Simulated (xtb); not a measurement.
Sn(Me)(NH2)3 (CH₉N₃Sn), SMILES [CH3][Sn]([NH2])([NH2])[NH2]. All values are semi-empirical tight-binding results from xtb (GFN2-xTB unless named), good for trends rather than for accurate numbers. The structure is a stationary point at GFN2-xTB. The values are those of a single conformer.

Optimised geometry:

Bonds (Å): C1–Sn2 2.172, C1–H6 1.083, C1–H7 1.083, C1–H8 1.082, Sn2–N3 2.044, Sn2–N4 2.032, Sn2–N5 2.045, N3–H9 1.012, N3–H10 1.012, N4–H11 1.012, N4–H12 1.012, N5–H13 1.012, N5–H14 1.012. Bond angles (°): Sn2–C1–H6 109.5, Sn2–C1–H7 109.6, Sn2–C1–H8 110.0, H6–C1–H7 109.6, H6–C1–H8 109.2, H7–C1–H8 109.0, C1–Sn2–N3 108.1, C1–Sn2–N4 119.0, C1–Sn2–N5 108.2, N3–Sn2–N4 102.6, N3–Sn2–N5 116.7, N4–Sn2–N5 102.6, Sn2–N3–H9 112.6, Sn2–N3–H10 114.1, H9–N3–H10 106.5, Sn2–N4–H11 112.8, Sn2–N4–H12 112.8, H11–N4–H12 106.5, Sn2–N5–H13 114.1, Sn2–N5–H14 112.5, H13–N5–H14 106.5.
Charge 0, spin multiplicity 1.

For metal compounds this method's bond lengths and energies can be far off.

The orbital gap is 3.72 eV and the zero-point energy is 67.3 kcal/mol. The G − E(el) at 298.15 K (modified RRHO) is 44.3 kcal/mol.

Computed atomic charges and the Wiberg bond orders between heavy atoms:
charges (e) C1 -0.14, Sn2 0.30, N3 -0.40, N4 -0.40, N5 -0.41, H6 0.05, H7 0.05, H8 0.05, H9 0.16, H10 0.14, H11 0.15, H12 0.15, H13 0.14, H14 0.15. Bond orders C1–Sn2 0.62, Sn2–N3 0.83, Sn2–N4 0.87, Sn2–N5 0.83.
